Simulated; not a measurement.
Br4+, 31 electrons, occupied as [Ar] 3d10 4s2 4f1 (not the ground configuration). All-electron calculation, scalar-relativistic Kohn-Sham, exchange-only B88, spin-polarised, spherical densities, finite nucleus; open shells are filled with parallel spins first; Fermi nuclear charge, rms radius 4.1629 fm. Program: a radial shooting solver on a logarithmic mesh with Libxc functionals.

Local quantities along the radius. ELF = 1/(1 + alpha^2) is the electron localisation function; alpha = (tau - tau_W)/tau_unif compares the Pauli kinetic energy density with that of the uniform gas (summed over spins); s = |grad rho|/(2 (3 pi^2)^(1/3) rho^(4/3)) is the reduced gradient; r v_xc is r times the local exchange-correlation potential of spin up (hartree bohr). tau is taken from the large components.

r (bohr)    ELF    alpha       s   r v_xc
0.003362  1.000  0.02087  0.4815  -0.1407
0.004449  0.999  0.02278  0.4701  -0.1682
0.005934  0.999  0.02601  0.4679  -0.2036
0.007851  0.999  0.03116  0.4751  -0.2454
0.01039   0.998  0.03982  0.4924  -0.2944
0.01385   0.997  0.05589  0.5231  -0.3507
0.01833   0.993  0.08652  0.5684  -0.4078
0.02426   0.977   0.1527  0.6316  -0.4611
0.03235   0.908   0.3179  0.7101  -0.5040
0.0428    0.664   0.7116  0.7582  -0.5289
0.05664   0.349    1.367  0.6597  -0.5441
0.07554   0.328    1.431  0.3932  -0.5921
0.09995   0.589   0.8356  0.2890  -0.7246
0.1322    0.779   0.5334  0.3856  -0.8396
0.1764    0.716   0.6303  0.5625  -0.8686
0.2334    0.347    1.371  0.6085  -0.8214
0.3088    0.300    1.529  0.2847  -0.8471
0.4118    0.662   0.7142  0.2482   -1.061
0.5449    0.777   0.5354  0.4463   -1.126
0.721     0.650   0.7334  0.7293   -1.017
0.9616    0.294    1.548   1.028  -0.8161
1.272     0.201    1.992   1.030  -0.6892
1.684     0.293    1.553   1.230  -0.6318
2.245     0.047    4.485   1.557  -0.5626
2.971     0.022    6.720   1.191  -0.5827
3.931     0.018    7.297   1.766  -0.5481
5.243     0.006    13.25   4.016  -0.4084
6.937     0.000    47.16   11.57  -0.2794
9.179     0.000    406.7   49.34  -0.1750

On this mesh the ELF has minima near r = 0.065, 0.27, 1.1 bohr, which separate the shells, and maxima near 0.15 (0.78), 0.54 (0.78), 1.7 (0.29).

Run time: the run behind this took 0.27 s on one thread (processor not recorded).
